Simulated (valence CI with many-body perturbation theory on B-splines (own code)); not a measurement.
## Which ion has this spectrum?

A relativistic CI+MBPT calculation for an atom or ion with 41 electrons gives these levels (eV):

```csv
J,Parity,E,g
5/2,even,0.00,1.21
5/2,even,140.54,1.31
7/2,even,148.08,1.17
11/2,even,149.47,1.08
3/2,even,149.51,1.10
9/2,even,153.27,1.12
5/2,even,156.14,1.11
7/2,even,158.72,1.05
1/2,even,159.90,1.67
3/2,even,172.37,0.81
```

The energies are calculated, and their last digits are not significant.

(1) Which is it?
A. Mt68+
B. Nh72+
C. Rg70+
D. Cn71+

## Answers

(1) C. Rg70+, ground level (4d3/2^4 4d5/2) J=5/2.

Cost: the run behind this took 1.8 min (wall time) on one thread of Arm Neoverse V2. The host was shared with other jobs, which can slow a run.
